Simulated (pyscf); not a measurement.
Optimised with ωB97X-D3(BJ)/def2-SVP in PySCF. MP2 and CC: frozen core, UHF for open shells. ΔMP2 is the change of the MP2 total energy from the triple- to the quadruple-zeta basis.

Estimate the classical barrier height and the reaction energy of H₃C–O–AlH₂ → HO–CH₂–AlH₂ at CCSD(T)/def2-TZVPP + ΔMP2(QZVPP). The step runs on the singlet surface, breaks C–H, Al–O and forms Al–C, H–O; take the reactant's lowest minimum found as zero.

ΔE‡ = 3.44 eV, ΔE = +1.39 eV. Zero-point energy shifts the barrier by -0.17 eV. It is a concerted two-bond exchange, with an imaginary mode of 1631i cm⁻¹. On the reactant side the descent ends in a point that may be a rotor saddle (no frequency run), 0.09 eV over the lowest minimum found and 3.32 eV under the saddle at ωB97X-D3(BJ)/def2-TZVP. What is counted as broken (Al–O) persists as a longer contact in the product, which stays one molecule. HO–CH₂–AlH₂ is closed by a dative Al–O contact. H₃C–O–AlH₂ lies 1.06 eV over its isomer H₃C–AlH–OH (electronic energy, ωB97M-D3(BJ)/def2-TZVP). HO–CH₂–AlH₂ lies 2.46 eV over its isomer H₃C–AlH–OH (electronic energy, ωB97M-D3(BJ)/def2-TZVP). One saddle was located; it need not be the lowest between these sides. The CCSD(T) − MP2 part came from the unnamed code, without density fitting, on the same reference.
